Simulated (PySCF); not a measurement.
C3H11NO2Si2, SMILES C(=C\[Si](O)(C)O)/[SiH2]N, singlet (GFN2-xTB optimised geometry):

```
19

Si    -0.256     1.764     0.249
C      0.713     2.769    -1.037
O     -1.882     1.865     0.040
O      0.026     2.478     1.685
C      0.298    -0.043     0.233
C     -0.482    -1.097     0.000
Si     0.067    -2.895     0.000
N      1.790    -2.895     0.000
H      0.312     3.774    -1.127
H      1.755     2.857    -0.751
H      0.680     2.307    -2.020
H     -2.276     1.533    -0.760
H     -0.619     2.391     2.382
H      1.345    -0.236     0.433
H     -1.536    -0.918    -0.191
H     -0.562    -3.560    -1.160
H     -0.317    -3.600     1.226
H      2.274    -3.774     0.087
H      2.276    -2.303    -0.654
```

Method: PySCF with CAM-B3LYP/def2-SVP.

Question: What are the frontier orbital energies and the dipole moment?

Answer: HOMO-2 -9.10 eV, HOMO-1 -8.88 eV, HOMO -8.57 eV, LUMO 0.70 eV, LUMO+1 2.18 eV; dipole moment 1.93 D.

On the same geometry PBE/def2-SVP (PySCF) gives HOMO-2 -6.60 eV, HOMO-1 -6.13 eV, HOMO -5.67 eV, LUMO -1.45 eV, LUMO+1 0.34 eV; dipole moment 1.68 D.

Meta-Löwdin charges at CAM-B3LYP/def2-SVP: Si1 1.27, C2 -0.57, O3 -0.72, O4 -0.72, C5 -0.35, C6 -0.32, Si7 0.77, N8 -0.69, H9 0.11, H10 0.12, H11 0.10, H12 0.33, H13 0.33, H14 0.10, H15 0.09, H16 -0.16, H17 -0.13, H18 0.21, H19 0.21.
